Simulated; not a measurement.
The numbers below are computed, except where a source is named.
All-electron atom: Be I in [He] 2s2.

Code: a radial shooting solver on a logarithmic mesh with Libxc functionals. Model: Dirac Kohn-Sham, PBE, spin-unpolarised, spherical densities, finite nucleus; Fermi nuclear charge, rms radius 2.519 fm.

Energy parts (hartree):
| part | energy |
|---|---|
| total | -14.63287 |
| kinetic | 14.56711 |
| electron-nucleus | -33.65081 |
| Hartree | 7.17062 |
| exchange-correlation | -2.71979 |

Orbitals (lengths in bohr, moments of r in powers of bohr; r(90%) holds 90 % of the orbital's charge):
orbital  occ.  eigenvalue (hartree)   <r^2>     <r>   <r^4>  r(90%)  small-component weight
1s1/2       2              -3.90322  0.2416  0.4208  0.1582   0.760                1.79e-04
2s1/2       2              -0.20615   8.146   2.603   127.2    4.14                1.50e-05

The highest occupied level is 2s1/2 at -5.610 eV. The density falls to 0.001 e/bohr^3 at r = 4.12 bohr. Summed over all electrons, <r^2> = 16.77 bohr^2, which gives a Langevin (diamagnetic) susceptibility term of -13.3 x 10^-6 cm^3/mol.

Cost: the calculation behind this took 0.03 s on one thread (processor not recorded).
